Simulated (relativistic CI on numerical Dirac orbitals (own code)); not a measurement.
**Inner-shell lines of Co**

Calculated at this level of theory: Dirac-Coulomb-Breit CI, orbitals from a KLI potential per configuration, model QED (radiative potential, 1s self-energy scaled to tabulated hydrogen-like ionisation energies), valence Slater integrals scaled by 0.85 (own radial code, finite nucleus).

Configuration list (outside the closed core 1s2 2p6 3s2 3p6): 2s2.3d7.4s2, 2s.3d7.4s2.4p, 2s.3d7.4s2.5p, 2s2.3d7.4s.4p. Levels of other configurations are missing.

The table holds the strongest lines. The upper levels have an inner-shell vacancy. Auger decay, open to those above the ionisation limit, is not computed, and radiative decays to configurations outside the model are missing too. Absolute energies can be off by a few tenths of a per cent, so close lines can change order. LS names give the leading component, which can be well under half, for lower levels too. Brackets number the levels in order of energy.

```
  λ (Å)                         Upper                   Lower   A (s⁻¹)  gA (s⁻¹)
13.2516  2s.3d7.4s2.4p 4G°_11/2 [246]  2s2.3d7.4s2 4F_9/2 [1]  1.13e+11  1.36e+12
 13.251   2s.3d7.4s2.4p 4G°_9/2 [252]  2s2.3d7.4s2 4F_7/2 [2]  1.18e+11  1.18e+12
13.2508   2s.3d7.4s2.4p 4F°_9/2 [250]  2s2.3d7.4s2 4F_9/2 [1]  1.28e+11  1.28e+12
13.2018  2s.3d7.4s2.4p 4G°_11/2 [311]  2s2.3d7.4s2 4F_9/2 [1]  7.89e+10  9.46e+11
```

Run time: the run behind this took 1.7 s (wall time) on one thread (processor not recorded).
